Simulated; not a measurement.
Input (PBE/def2-TZVP):

Input:
```yaml
crystal:
  periodic: [false, false, false]
  atoms:
    - {symbol: Ga, position_ang: [0.00000000, 0.00000000, 0.00000000]}
    - {symbol: H, position_ang: [0.00000000, 0.00000000, 1.52926202]}
    - {symbol: H, position_ang: [-0.00000000, -0.00000000, -1.52926202]}
basis:
  gaussian:
    orbitals: def2-TZVP
hamiltonian:
  xc: {name: PBE}
total_charge: 1
relax: {f_tol: 0.003, max_steps: 100}
```

End of the output:

```
integrals: 0.01 GiB planned
456 factors; their error is unknown
mean field: 0.11 GiB planned
mean field evaluation 1: about -52392.5017 eV, gradient 2.4e1 eV
mean field evaluation 2: about -52392.6927 eV, gradient 3.2e1 eV
mean field evaluation 4: about -52393.6754 eV, gradient 7.5e-1 eV
mean field evaluation 8: about -52393.6642 eV, gradient 1.9e-4 eV
mean field -52393.66419626 eV, -1925.4316455115 hartree, gradient 4.0e-6 eV, S^2 0.000000; 0 other end points of the search recorded, 0 dependent functions left out
the calculation of the forces begins
reference -52393.66422884 eV, -1925.4316467089 hartree; 16, 16 occupied and 44, 44 virtual orbitals, 456 factors
relax step   1: F+E_penalty+E_count = -52393.66419626 eV  Δ(F+E_penalty+E_count) = +0.000e0 eV  max|allowed force component| = 1.459e-1 eV/Å  Δτ_max = 0.0000 Å  (21 SCF iters, accepted)
these checks for a lower state are left out or cut short: starts, cluster_reference, orbital_swaps, neighbouring_geometries, increment
integrals: 0.01 GiB planned
456 factors; their error is unknown
mean field: 0.11 GiB planned
mean field evaluation 16: about -52393.6655 eV, gradient 2.6e-5 eV
mean field -52393.66549165 eV, -1925.4316931162 hartree, gradient 2.6e-5 eV, S^2 0.000000; 0 other end points of the search recorded, 0 dependent functions left out
the calculation of the forces begins
reference -52393.66552428 eV, -1925.4316943152 hartree; 16, 16 occupied and 44, 44 virtual orbitals, 456 factors
relax step   2: F+E_penalty+E_count = -52393.66549165 eV  Δ(F+E_penalty+E_count) = -1.295e-3 eV  max|allowed force component| = 3.521e-2 eV/Å  Δτ_max = 0.0072 Å  (22 SCF iters, accepted)
these checks for a lower state are left out or cut short: starts, cluster_reference, orbital_swaps, neighbouring_geometries, increment
integrals: 0.01 GiB planned
456 factors; their error is unknown
mean field: 0.11 GiB planned
mean field -52393.66557364 eV, -1925.4316961293 hartree, gradient 8.3e-5 eV, S^2 0.000000; 0 other end points of the search recorded, 0 dependent functions left out
the calculation of the forces begins
reference -52393.66560628 eV, -1925.4316973289 hartree; 16, 16 occupied and 44, 44 virtual orbitals, 456 factors
relax step   3: F+E_penalty+E_count = -52393.66557364 eV  Δ(F+E_penalty+E_count) = -8.199e-5 eV  max|allowed force component| = 2.036e-4 eV/Å  Δτ_max = 0.0023 Å  (17 SCF iters, accepted)
integrals: 0.01 GiB planned
456 factors; their error is unknown
mean field: 0.11 GiB planned
mean field evaluation 32: about -52393.6656 eV, gradient 3.5e-3 eV
mean field -52393.66557364 eV, -1925.4316961293 hartree, gradient 8.3e-5 eV, S^2 0.000000; 1 other end points of the search recorded, 0 dependent functions left out
the calculation of the forces begins
reference -52393.66560628 eV, -1925.4316973289 hartree; 16, 16 occupied and 44, 44 virtual orbitals, 456 factors
Total energy: -52393.66560628 eV, -1925.4316973289 hartree
Atom 0 at     0.000000    -0.000000    -0.000000 Å, force     0.000000    -0.000000    -0.000000 eV/Å
Atom 1 at    -0.000000     0.000000     1.538757 Å, force    -0.000000     0.000000     0.000204 eV/Å
Atom 2 at    -0.000000     0.000000    -1.538757 Å, force    -0.000000     0.000000    -0.000204 eV/Å
Dipole moment:    -0.000000    -0.000000     0.000000 e Å
```
